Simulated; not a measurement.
Reactions of C$_{7}$H$_{14}$ (`CC1CCCCC1`).

Program: an electronic-structure code. Geometries: PBE0-D4/def2-TZVP. ΔE: electronic, gas phase. CBS: MP2 limit from def2 TZ/QZ plus the TZ coupled-cluster correction, frozen cores. This one scheme is used for every species. DFT in def2-TZVPP. For As, Br outer-core shells are correlated without core-valence functions, which leaves a few kJ/mol of doubt a bond. Scalar relativity is left out up to krypton. One conformer a species, not always the lowest.

```
                                         reaction  r2SCAN-D4 (kcal/mol)
`CC1CCCCC1` + `CB(S)Br` → `CCB(S)Br` + `C1CCCCC1`                  10.8
           `CC1CCCCC1` + HCl → `ClC1CCCCC1` + CH₄                  -0.5
                     `CC1CCCCC1` → `C=C(C)CC(C)C`                  19.7
                       `CC1CCCCC1` → `C=CCCC(C)C`                  22.7
             `CC1CCCCC1` → `C[C@@H]1CC[C@H](C)C1`                   5.1
                      `CC1CCCCC1` → `CC1(C)CCCC1`                   5.1
            `CC1CCCCC1` → `C[C@@H]1CC[C@@H](C)C1`                   5.4
               `CC1CCCCC1` → `C[C@@H]1CCC[C@H]1C`                   4.8
`CC1CCCCC1` + `N[AsH]O` → `CN[AsH]O` + `C1CCCCC1`                  16.0
                     `CC1CCCCC1` → `CC/C=C(\C)CC`                  19.2
```

Question: Give the CCSD(T)/CBS values in the same order. (Estimate.)

Answer: The calculation gave: 10.0, 0.8, 19.5, 21.8, 5.0, 4.5, 5.3, 4.6, 15.9, 19.7 kcal/mol.

Largest T1 diagnostic: 0.012, for `N[AsH]O`.

Wall times of runs on species here (2 to 21 atoms): PBE0-D4/def2-TZVPP single point (16 runs), 0.2 to 17 s each on 2 to 4 threads, plus one NVIDIA H100 GPU for 10 of the runs; PBE0-D4/def2-TZVP vibrational analysis (5 runs), 1.5 s to 3.9 min each on 2 to 4 threads, plus one NVIDIA H100 GPU for one of the runs. They ran on various AMD EPYC and Arm Neoverse processors (where recorded). Some hosts and some GPUs were shared, so the times are rough. The program was a development build.
